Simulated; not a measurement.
Task: These are the eigenvalues of the occupied orbitals of an atom or ion with whole-number occupations (eV). All-electron calculation, Dirac Kohn-Sham, OLYP, spin-unpolarised, spherical densities, point nucleus. Program: a radial shooting solver on a logarithmic mesh with Libxc functionals.

| orbital | eigenvalue |
|---|---|
| 1s1/2 | -192943.5 |
| 2s1/2 | -39223.62 |
| 2p1/2 | -37968.99 |
| 2p3/2 | -27064.60 |
| 3s1/2 | -10493.69 |
| 3p1/2 | -9943.338 |
| 3p3/2 | -7305.099 |
| 3d3/2 | -6542.601 |
| 3d5/2 | -6094.816 |
| 4s1/2 | -2990.156 |
| 4p1/2 | -2732.957 |
| 4p3/2 | -1981.314 |
| 4d3/2 | -1610.699 |
| 4d5/2 | -1490.157 |
| 4f5/2 | -1003.356 |
| 4f7/2 | -967.8832 |
| 5s1/2 | -771.1322 |
| 5p1/2 | -658.7751 |
| 5p3/2 | -443.5492 |
| 5d3/2 | -288.3812 |
| 5d5/2 | -258.1474 |
| 6s1/2 | -136.5088 |
| 6p1/2 | -96.7945 |
| 5f5/2 | -75.3871 |
| 5f7/2 | -69.0463 |
| 6p3/2 | -52.4310 |
| 6d3/2 | -10.0397 |
| 7s1/2 | -9.2826 |
| 6d5/2 | -6.8261 |

Which element is it, and in what charge state? The configuration may be excited. Open shells, if any, fill j = l - 1/2 first.

Result: Z = 112, copernicium, charge 0: Cn in [Rn] 5f14 6d10 7s2. The list shows which subshells hold electrons but not how many an open one holds; the 1s level, -7090.5 hartree, gives Z - s = 119.1 by -(Z - s)^2/2, which with screening and relativity narrows Z to a few neighbours, and the depths of the outer levels then fix element, charge and occupations together.

Cost: the run behind this took 0.18 s on one thread (processor not recorded).
